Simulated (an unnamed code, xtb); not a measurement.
One start relaxed at several levels (xtb for GFN2-xTB, else the unnamed code in def2-TZVP with def2 ECPs; the unnamed code runs unrestricted): WF4(OH), start shape: pentagonal planar.

```xyz
7

W      0.0267    -0.2750     0.2346
F      1.6642    -0.1577    -0.6107
F      1.1995    -1.6343     1.0004
F     -0.9762    -1.2359     1.5971
F     -1.6579     0.4419     0.3086
O     -0.0680     1.0455    -0.9775
H     -0.1883     1.8153    -1.5528
```
Charge 0, spin multiplicity 2.

Bonds are judged by distance (1.2 times the sum of covalent radii, 1.32 for bridging hydrogen, 1.5 where pieces are held stiffly; atoms across a flat four-ring of two O, N, S or halogen bridges, and doubly bridged s-block atoms, are not joined).

The multiplicity alone is fixed; the levels may sit in different spatial states.

```tsv
level	first stationary point	lowering from it (kcal/mol)	final structure	point group	F–W bonds (Å)	O–W bonds (Å)	O–H bonds (Å)	lowest mode (cm⁻¹)	rough cost (core-s, shared machine)
GFN2-xTB	minimum	0.0	same bonds, square pyramidal, O at the apex	Cs	1.850 to 1.914	1.868	0.974	40	-
PBE	minimum	0.0	same bonds, distorted trigonal bipyramidal, trans F/F	Cs	1.851 to 1.923	1.873	0.986	106	400
PBE0	minimum	0.0	same bonds, distorted trigonal bipyramidal, trans F/F	Cs	(withheld)	(withheld)	(withheld)	(withheld)	700
```

Task: Estimate the withheld PBE0 entries.

Result: 
- PBE0, F–W bonds (Å): 1.830 to 1.902
- PBE0, O–W bonds (Å): 1.854
- PBE0, O–H bonds (Å): 0.971
- PBE0, lowest mode (cm⁻¹): 126

Spin–orbit coupling is left out, which matters for heavy atoms. The multiplicity was held at 2; other spin states were not compared, and one may lie lower.
GFN2-xTB: Another start of this set ends 4.31 kcal/mol lower at this level (five-coordinate with largest angles of 173° and 141°, trans F/O; that end against this one: O–W 1.79 against 1.87 Å; sorted bond angles differing by up to 44°, perhaps another electronic state; Cs).
GFN2-xTB: This xTB method has no spin polarisation; the multiplicity only sets the occupations.
PBE, PBE0: At the end point <S²> = 0.75.
